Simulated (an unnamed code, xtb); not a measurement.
# Two structures of F2Ge2H+

Structure X: a singlet given by its coordinates. Structure Y: a singlet given by its coordinates. Both are gas-phase species (loosely bound parts included), relaxed with BLYP-D3(BJ)/def2-SVP.

X (Å):

```yaml
atoms:
  - { symbol: F, position_ang: [-0.6702, -0.4781, 0.7936] }
  - { symbol: F, position_ang: [1.3827, 0.8221, 0.5432] }
  - { symbol: Ge, position_ang: [0.1976, 0.1156, -0.9165] }
  - { symbol: Ge, position_ang: [1.1759, -0.9785, 1.4064] }
  - { symbol: H, position_ang: [1.1875, -1.3456, -0.3965] }
```

Close contacts (Å): F1–Ge3 2.01, F1–Ge4 2.01, F2–Ge3 2.01, F2–Ge4 2.01, Ge3–H5 1.84, Ge4–H5 1.84.

Y (Å):

```xyz
5

F    -0.3511   -1.0926   -0.2033
F    -0.9837    1.1536    0.5681
Ge   -2.0064   -0.3665    0.2403
Ge    1.1306    0.5766    0.0674
H     0.7871    1.0018   -1.4525
```

Close contacts (Å): F1–Ge3 1.86, F1–Ge4 2.25, F2–Ge3 1.86, F2–Ge4 2.25, Ge4–H5 1.62.

Estimate E(Y) − E(X) at the level CCSD(T)/def2-TZVP.

Calculated at CCSD(T)/def2-TZVP: E(Y) − E(X) = +3.6 kcal/mol, so structure X lies lower.

The same difference at several levels:

```tsv
level	geometry	E(Y) − E(X) (kcal/mol)	departure from the last row (kcal/mol)	job, with rough time for the two
BLYP-D3(BJ)/def2-SVP	BLYP-D3(BJ)/def2-SVP	+5.7	+2.1	optimisation, 38 s
HF/def2-TZVP	BLYP-D3(BJ)/def2-SVP	−4.9	−8.5	part of the CCSD(T) run
MP2/def2-TZVP	BLYP-D3(BJ)/def2-SVP	+4.3	+0.6	part of the CCSD(T) run
CCSD(T)/def2-TZVP	BLYP-D3(BJ)/def2-SVP	+3.6		single point, 1.9 min
```

HF/def2-TZVP puts the two in the other order. The largest departure from CCSD(T)/def2-TZVP is that of HF/def2-TZVP, 8.5 kcal/mol. Levels run at GFN2-xTB geometries aren't shown.

With harmonic frequencies from BLYP-D3(BJ)/def2-SVP (ideal gas, rigid rotor, one conformer each, 298.15 K, 1 atm): on the last row, ΔE + ΔZPE = +3.0, ΔH = +3.4, ΔG = +1.9 kcal/mol.

The correlated steps freeze 20 core orbitals; the filled d shell of Ge is correlated, in a basis made for valence electrons. Codes used: unnamed code; the last row on 2 threads of Intel(R) Xeon(R) Platinum 8259CL CPU @ 2.50GHz (Skylake/Cascade Lake) on a shared host.
